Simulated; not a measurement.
Results of a calculation; reference values are marked as such.
Isoelectronic series with 34 electrons, all held in the configuration [Ar] 3d10 4s2 4p4, which need not be the ground one along the series. Code: a radial shooting solver on a logarithmic mesh with Libxc functionals. Model: non-relativistic Kohn-Sham, PBE, spin-polarised, spherical densities, point nucleus; open shells are filled with parallel spins first (spin-orbit coupling, left out, can overturn this in heavy ions). Total energies (hartree) and orbital eigenvalues (eV):

| ion | E (hartree) | 4p down | 4p up |
|---|---|---|---|
| Re41+ | -14713.6974 | -1971.425 | -1980.270 |
| Ir43+ | -15588.8171 | -2141.758 | -2150.930 |
| Au45+ | -16489.4468 | -2318.919 | -2328.417 |
| Tl47+ | -17415.5857 | -2502.906 | -2512.729 |
| Bi49+ | -18367.2329 | -2693.717 | -2703.865 |
| At51+ | -19344.3878 | -2891.349 | -2901.823 |
| Fr53+ | -20347.0497 | -3095.802 | -3106.600 |
| Ac55+ | -21375.2181 | -3307.073 | -3318.195 |

Timing: 8 timed runs behind this took 0.16 to 0.17 s of wall time each (median 0.17 s), on one thread (processor not recorded).
